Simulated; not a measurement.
Np III, configuration [Xe] 4f14 5d10 5f5 6s1 6p6 7s1 (not the ground configuration).

Calculated with a radial shooting solver on a logarithmic mesh with Libxc functionals: scalar-relativistic Kohn-Sham, BLYP, spin-polarised, spherical densities, finite nucleus; open shells are filled with parallel spins first (spin-orbit coupling, left out, can overturn this in heavy ions); Fermi nuclear charge, rms radius 5.7436 fm.

Energy parts (hartree):
| part | energy |
|---|---|
| total | -28747.4129 |
| kinetic | 33915.0722 |
| electron-nucleus | -72814.9571 |
| Hartree | 10634.4705 |
| exchange-correlation | -481.9985 |

Orbitals (lengths in bohr, moments of r in powers of bohr; r(max) is where P^2 peaks; r(90%) holds 90 % of the orbital's charge):
orbital  occ.  eigenvalue (hartree)  r(90%)   <1/r>    r(max)       <r^4>
1s up       1             -4374.969  0.0249   125.0  0.007972   1.850e-07
1s down     1             -4374.965  0.0249   125.0  0.007972   1.850e-07
2s up       1             -821.9651  0.0882   29.47   0.04752  0.00002520
2s down     1             -821.9630  0.0882   29.47   0.04752  0.00002520
2p up       3             -680.9337  0.0862   24.49   0.04071  0.00002316
2p down     3             -680.9317  0.0862   24.49   0.04071  0.00002316
3s up       1             -208.6901   0.214   10.86    0.1346   0.0008881
3s down     1             -208.6710   0.214   10.86    0.1346   0.0008880
3p up       3             -169.6227   0.224   9.458    0.1375    0.001067
3p down     3             -169.6030   0.224   9.459    0.1375    0.001066
3d up       5             -136.1600   0.211   8.765    0.1125   0.0008246
3d down     5             -136.1443   0.211   8.765    0.1125   0.0008244
4s up       1             -53.92100   0.450   4.743    0.2994     0.01785
4s down     1             -53.90667   0.450   4.742    0.2994     0.01785
4p up       3             -41.15682   0.490   4.163    0.3205     0.02491
4p down     3             -41.14412   0.490   4.162    0.3205     0.02490
4d up       5             -28.46542   0.520   3.760    0.3234     0.03123
4d down     5             -28.45149   0.520   3.760    0.3235     0.03119
4f up       7             -15.08409   0.538   3.418    0.2803     0.03545
4f down     7             -15.06393   0.537   3.418    0.2804     0.03532
5s up       1             -12.48334   0.922   2.144    0.6209      0.3197
5s down     1             -12.42037   0.920   2.150    0.6202      0.3166
5p up       3              -8.52277    1.05   1.845    0.6906      0.5305
5p down     3              -8.43994    1.04   1.853    0.6894      0.5233
5d up       5              -4.39811    1.26   1.530    0.7807       1.090
5d down     5              -4.29116    1.25   1.539    0.7778       1.074
5f up       5              -0.72937    2.19  0.9705     1.027       10.80
5f down     0              -0.61004    2.31  0.9528     1.021       13.64
6s up       1              -2.42033    2.03  0.9210     1.318       7.454
6s down     0              -2.29153    2.05  0.9121     1.321       7.789
6p up       3              -1.45568    2.52  0.7374     1.569       17.49
6p down     3              -1.35386    2.57  0.7214     1.586       19.02
7s up       1              -0.60424    4.78  0.3727     3.091       226.8
7s down     0              -0.56621    4.90  0.3639     3.155       250.9

The highest occupied level is 7s up at -16.442 eV. The configuration is held as typed, so some empty levels lie below it. The spin density at the nucleus is 1819 e/bohr^3 (1s 5, 2s 0, 3s -10, 4s 11, 5s -48, 6s 1604, 7s 257). The electron density at the nucleus is 7.468e+06 e/bohr^3 (large components only). The density falls to 0.001 e/bohr^3 at r = 4.35 bohr. Spin moment in Bohr magnetons: 7. Summed over all electrons, <r^2> = 65.33 bohr^2, which gives a Langevin (diamagnetic) susceptibility term of -51.7 x 10^-6 cm^3/mol.

Cost: the run behind this needed 0.39 s of wall time on one thread (processor not recorded).
